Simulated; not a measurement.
**Ligand exchange: GaHCl2 + C3H7Cl → GaH2Cl + C3H6Cl2**

Species: GaHCl2 `[Cl][GaH][Cl]`, singlet; C3H7Cl `CCCCl`, singlet; GaH2Cl `[Cl][GaH2]`, singlet; C3H6Cl2 (1,3-dichloropropane) `ClCCCCl`, singlet. The partners trade Cl for H: Ga–Cl and C–H bonds give way to Ga–H and C–Cl.

Shapes, held fixed at every level: PBE0-D4/def2-TZVP. Flexible molecules stand in one conformer, not always the lowest. Programs: an electronic-structure code. The zero-point and thermal change to 298 K, harmonic and unscaled (PBE0-D4/def2-TZVP), is -8.7 kJ/mol.

```json
{"level": "SPW92/def2-TZVPP", "kind": "LDA", "ΔH(298 K) (kJ/mol)": "+162.4", "less CCSD(T)/def2-TZVPP": "-11.0", "core time (sum over the molecules)": "12 s"}
{"level": "PBE0-D4/def2-TZVPP", "kind": "global hybrid", "ΔH(298 K) (kJ/mol)": "+171.6", "less CCSD(T)/def2-TZVPP": "-1.8", "core time (sum over the molecules)": "28 s"}
{"level": "r2SCAN0-D4/def2-TZVPP", "kind": "global hybrid", "ΔH(298 K) (kJ/mol)": "+178.1", "less CCSD(T)/def2-TZVPP": "+4.7", "core time (sum over the molecules)": "52 s"}
{"level": "wB97X-V/def2-TZVPP", "kind": "range-separated hybrid", "ΔH(298 K) (kJ/mol)": "+169.8", "less CCSD(T)/def2-TZVPP": "-3.6", "core time (sum over the molecules)": "69 s"}
{"level": "B2PLYP/def2-TZVPP", "kind": "double hybrid", "ΔH(298 K) (kJ/mol)": "+175.1", "less CCSD(T)/def2-TZVPP": "+1.7", "core time (sum over the molecules)": "49 s"}
{"level": "MP2/def2-SVP", "kind": "perturbation theory", "ΔH(298 K) (kJ/mol)": "+187.0", "less CCSD(T)/def2-TZVPP": "+13.6", "core time (sum over the molecules)": "–"}
{"level": "MP2/def2-TZVPP", "kind": "perturbation theory", "ΔH(298 K) (kJ/mol)": "+177.4", "less CCSD(T)/def2-TZVPP": "+4.0", "core time (sum over the molecules)": "–"}
{"level": "CCSD(T)/def2-TZVPP", "kind": "coupled cluster or CI", "ΔH(298 K) (kJ/mol)": "+173.4", "less CCSD(T)/def2-TZVPP": "0.0", "core time (sum over the molecules)": "15 min"}
```

The highest level, CCSD(T)/def2-TZVPP, gives ΔH(298 K) = +173.4 kJ/mol; the levels span +162.4 to +187.0. The column of differences is taken from that level and isn't an error. No measured value is set beside it here. Relativity is left out for Ga. Outer-core shells of Ga are correlated, in sets that cover them unevenly. Core time is wall time times threads, on shared x86 and Arm servers, and rough.

Run times: 32 timed runs behind this (inputs of 4 to 11 atoms) needed 0.3 s to 7.6 min of wall time each (median 5.5 s), on 2 to 4 threads of Arm Neoverse V1 or Arm Neoverse V2 (where recorded). For example: CCSD(T)/def2-SVP single point (4 runs), 0.35 to 5 s each; PBE0-D4/def2-TZVPP single point (4 runs), 0.6 to 4.2 s each; r2SCAN0-D4/def2-TZVPP single point (4 runs), 1.3 to 8 s each; wB97X-V/def2-TZVPP single point (4 runs), 1.6 to 12 s each; CCSD(T)/def2-TZVPP single point (4 runs), 1.4 s to 7.6 min each; PBE0-D4/def2-TZVP vibrational analysis (4 runs), 6 s to 3.3 min each. The times give a sense of scale, and aren't a controlled comparison. Some hosts were shared with other jobs. The program was a development build.
